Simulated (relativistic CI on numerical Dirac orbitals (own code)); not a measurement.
Energy levels of Lr CIII

Method of calculation: Dirac equation for one electron, model QED (radiative potential, 1s self-energy scaled to tabulated hydrogen-like ionisation energies) (own radial code, finite nucleus).

Configuration list: 1s, 2s, 2p, 3s, 3p, 3d, 4s, 4p, 4d, 4f, 5s, 5p, 5d, 5f, 5g, 6s, 6p, 6d. Levels of other configurations are missing.

The lowest level is 1s ²S1/2, with 100 % of that term; Hund's rules for 1s give ²S with J = 1/2, in agreement.

```
No.  Configuration  Term    J  E (10³ cm⁻¹)    %  Landé g  Lifetime (s)
  1             1s    ²S  1/2             0  100    1.553              
  2             2p   ²P°  1/2       1028018  100    0.547      1.34e-17
  3             2s    ²S  1/2       1029384  100    1.884              
  4             2p   ²P°  3/2       1092785  100    1.256      1.68e-17
  5             3p   ²P°  1/2       1239519  100    0.616      5.14e-17
  6             3s    ²S  1/2       1239921  100    1.952      4.50e-16
  7             3d    ²D  3/2       1258801  100    0.764      1.06e-16
  8             3p   ²P°  3/2       1258844  100    1.299      5.23e-17
  9             3d    ²D  5/2       1263311  100    1.168      1.31e-16
 10             4p   ²P°  1/2       1310526  100    0.639      1.27e-16
 11             4s    ²S  1/2       1310690  100    1.975      7.38e-16
 12             4d    ²D  3/2       1318519  100    0.780      2.36e-16
 13             4p   ²P°  3/2       1318536  100    1.314      1.20e-16
 14             4f   ²F°  5/2       1320439  100    0.838      5.77e-16
 15             4d    ²D  5/2       1320445  100    1.182      2.97e-16
 16             4f   ²F°  7/2       1321338  100    1.125      6.20e-16
 17             5p   ²P°  1/2       1342179  100    0.649      2.54e-16
 18             5s    ²S  1/2       1342261  100    1.985      1.24e-15
 19             5d    ²D  3/2       1346202  100    0.787      4.48e-16
 20             5p   ²P°  3/2       1346210  100    1.322      2.31e-16
 21             5f   ²F°  5/2       1347186  100    0.845      1.09e-15
 22             5d    ²D  5/2       1347189  100    1.189      5.65e-16
 23             5g    ²G  7/2       1347648  100    0.877      1.97e-15
 24             5f   ²F°  7/2       1347649  100    1.132      1.18e-15
 25             5g    ²G  9/2       1347919  100    1.100      2.03e-15
 26             6p   ²P°  1/2       1358894  100    0.654      4.47e-16
 27             6s    ²S  1/2       1358940  100    1.991      2.00e-15
 28             6d    ²D  3/2       1361189  100    0.791      7.61e-16
 29             6p   ²P°  3/2       1361194  100    1.325      3.96e-16
 30             6d    ²D  5/2       1361759  100    1.192      9.60e-16
```

Energies count from the lowest computed level; ° marks odd parity; lifetimes are radiative, by E1, M1, E2, M2 decay to levels of this space only; some are left blank where a channel outside the calculation adds to the decay or the decay crosses a small, uncertain gap.

A run of the calculation behind this took 1.5 s of wall time on one thread (processor not recorded).
